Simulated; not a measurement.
Species: neutral gold. Configuration: [Xe] 4f14 5d10 7s1 (not the ground configuration). All-electron calculation, Dirac Kohn-Sham, SOGGA, spin-unpolarised, spherical densities, finite nucleus; Fermi nuclear charge, rms radius 5.4371 fm. Program: a radial shooting solver on a logarithmic mesh with Libxc functionals.

Normalised radial functions P(r) = r R(r) (large component), r in bohr:

r	5d3/2
0.0006361	0.0000
0.0008901	0.0000
0.001246	0.0000
0.001743	0.0001
0.002458	0.0001
0.00344	0.0003
0.004814	0.0007
0.006736	0.0017
0.009427	0.0039
0.01319	0.0087
0.01846	0.0193
0.02583	0.0412
0.03644	0.0833
0.05099	0.1503
0.07135	0.2334
0.09984	0.2860
0.1397	0.2192
0.1955	-0.0260
0.2736	-0.3341
0.3828	-0.4025
0.54	-0.0371
0.7556	0.5189
1.057	0.8598
1.48	0.8182
2.07	0.5517
2.897	0.2730
4.054	0.0950
5.673	0.0214
8.003	0.0026
11.2	0.0001
15.67	0.0000
21.93	0.0000

5d3/2: eigenvalue -12.506 eV, 2 radial nodes at r = 0.190, 0.553 bohr, <r> = 1.54 bohr, 90 % of the charge inside 2.40 bohr.

Time and hardware: the calculation behind this took 0.17 s on one thread of Arm Neoverse V2. The host was shared with other jobs, which can slow a run.
